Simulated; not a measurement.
Consider the cleavage of the Si–Si bond: `O[Si]1([SiH3])CC1` + NH₃ → `N[Si]1(O)CC1` + SiH₄.

Computed with an electronic-structure code on PBE0-D4/def2-TZVP structures; ΔE is electronic, products minus reactants. CCSD(T)/CBS adds triple-zeta CCSD(T) − MP2 to the extrapolated MP2 energy (def2 sets, frozen cores). This one scheme is used for every species. Functionals use def2-TZVPP. Each species was taken in one conformer, which may not be the lowest.

```csv
level,ΔE (kJ/mol)
PBE,-36.8
CCSD/CBS(def2),-56.2
```

Q: What does CCSD(T)/CBS give? (An estimate is asked.)

A: the program gave: -53.0 kJ/mol. The listed levels differ from it by 16.2, -3.2 kJ/mol.

Largest T1 diagnostic among the species: 0.012.

From PBE to PBE0 (25 % exact exchange), in def2-TZVPP and without D4, ΔE moves by −6.8 kJ/mol. In def2-TZVPP, CCSD(T) changes the Hartree–Fock value by +19.6 kJ/mol (the triples alone add +3.3 kJ/mol) and MP2 changes it by +15.2 kJ/mol.

CCSD(T)/CBS has its own doubt, a few kJ/mol and more with outer-core shells, so smaller differences from it don't rank the levels.

Wall times of runs on species here (4 to 13 atoms): PBE0-D4/def2-TZVPP single point (4 runs), 0.45 to 3.1 s each; CCSD(T)/def2-TZVPP single point (4 runs), 1 s to 3.1 min each. They ran on 2 to 4 threads of AMD EPYC 7R13 or Arm Neoverse V2 (where recorded). Some hosts were shared, and the program was a development build.
